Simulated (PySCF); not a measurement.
Geometries of 4 isomers of C4H6F2O, from PBE0-D3(BJ)/def2-SVP geometry optimisation, gas phase (PySCF). One conformer each, no zero-point energy, no frequencies.

Question: Which isomer lies lowest at this level?
A.
```xyz
13
angstrom
F      2.194    0.981   -0.041
C      1.426   -0.104    0.205
F      2.078   -1.192   -0.267
C      0.101    0.041   -0.486
C     -0.983   -0.947   -0.044
O     -1.737    0.088    0.581
C     -0.838    1.090    0.118
H      1.323   -0.212    1.301
H      0.284    0.116   -1.568
H     -1.532   -1.433   -0.869
H     -0.660   -1.729    0.668
H     -0.415    1.698    0.938
H     -1.302    1.770   -0.617
```
B.
```xyz
13
angstrom
C     -1.102   -0.905    0.289
C     -0.075    0.099   -0.148
C      1.347   -0.400   -0.189
F      1.755   -0.727    1.058
F      1.427   -1.516   -0.947
C     -0.277    1.540    0.006
O     -0.400    0.917   -1.253
H     -2.102   -0.454    0.281
H     -0.875   -1.264    1.303
H     -1.096   -1.767   -0.393
H      2.030    0.359   -0.609
H     -1.210    1.892    0.462
H      0.584    2.212    0.128
```
C.
```xyz
13
angstrom
C     -0.376    1.195   -0.650
C     -0.421    0.039    0.013
C     -1.667   -0.764    0.231
F     -2.763   -0.131   -0.273
O      0.627   -0.609    0.597
C      1.904   -0.233    0.249
F      2.246    0.962    0.806
H     -1.300    1.575   -1.085
H      0.536    1.784   -0.740
H     -1.558   -1.752   -0.252
H     -1.801   -0.937    1.314
H      2.576   -1.009    0.645
H      1.995   -0.136   -0.849
```
D.
```xyz
13
angstrom
C     -2.117   -0.039    0.037
O     -0.967   -0.621   -0.554
C     -0.099    0.239   -1.084
F     -0.594    0.996   -2.063
C      1.183    0.327   -0.717
C      1.837   -0.442    0.367
F      1.988    1.154   -1.397
H     -2.725   -0.864    0.427
H     -1.833    0.632    0.866
H     -2.702    0.526   -0.704
H      2.306    0.240    1.095
H      1.104   -1.072    0.886
H      2.632   -1.088   -0.038
```

Answer: B. That is `O1[C@@](C)(C(F)F)C1`, 2.9 kcal/mol below the next.

```
          SMILES                          atoms numbered as above      E (Eh)  relative (kcal/mol)  relative (kJ/mol)  dipole (D)
C[C@]1(C(F)F)CO1  [CH3:1][C@:2]1([CH:3]([F:4])[F:5])[CH2:6][O:7]1  -430.14037                  0.0                0.0        2.01
     FC(F)C1COC1    [F:1][CH:2]([F:3])[CH:4]1[CH2:5][O:6][CH2:7]1  -430.13574                  2.9               12.2        0.53
      C=C(CF)OCF     [CH2:1]=[C:2]([CH2:3][F:4])[O:5][CH2:6][F:7]  -430.13266                  4.8               20.2        2.09
  CO/C(F)=C(\C)F   [CH3:1][O:2]/[C:3]([F:4])=[C:5](\[CH3:6])[F:7]  -430.12969                  6.7               28.0        2.69
```

As drawn, the lowest has a three-membered ring and two fluorines on one carbon, which the highest lacks; the highest has a C=C bond outside aromatic rings, which the lowest lacks.

Timing: 4 timed runs behind this (PBE0-D3(BJ)/def2-SVP geometry optimisation; inputs of 13 atoms) took 77 s to 2.2 min of wall time each, on one thread of Arm Neoverse V1 or Intel Xeon at 2.5 GHz (where recorded). Some hosts were shared, so the times are rough.
